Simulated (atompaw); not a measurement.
## PBEsol PAW (atompaw) dataset for astatine (At), scalar-relativistic all-electron reference.

atompaw 4.2.0.5 input, output lines left out:

```
At 85
GGA-PBESOL scalarrelativistic loggrid 2001 logderivrange -3 5 201
6 6 5 4 0 0
6 0 1
0 0 0
c
c
c
c
c
v
c
c
c
c
v
c
c
c
c
2
1.75 1.35 1.55 1.40
y
0.4
n
y
1.8
n
y
0.1
y
1.2
n
custom rrkj gramschmidtortho sinc
3 0 troulliermartins
0.95
1.75
1.75
1.75
1.75
1.75
```

All-electron outer shells of the reference configuration (PBEsol, scalar-relativistic, ld1.x):

```csv
shell,level (eV),outermost node (bohr),outermost maximum (bohr)
5p,-118.44,0.46,0.81
5d,-41.14,0.49,0.97
6s,-20.38,0.93,1.70
6p,-7.31,1.07,2.16
```

(1) Does this generation succeed?

Answers

(1) No. atompaw 4.2.0.5 stopped with "atompaw: The overlap operator has at least one negative eigenvalue!": the overlap operator built from these waves and projectors is not positive definite.

Cost: the atompaw run behind this lasted 5.6 s of wall time on one thread (processor not recorded).
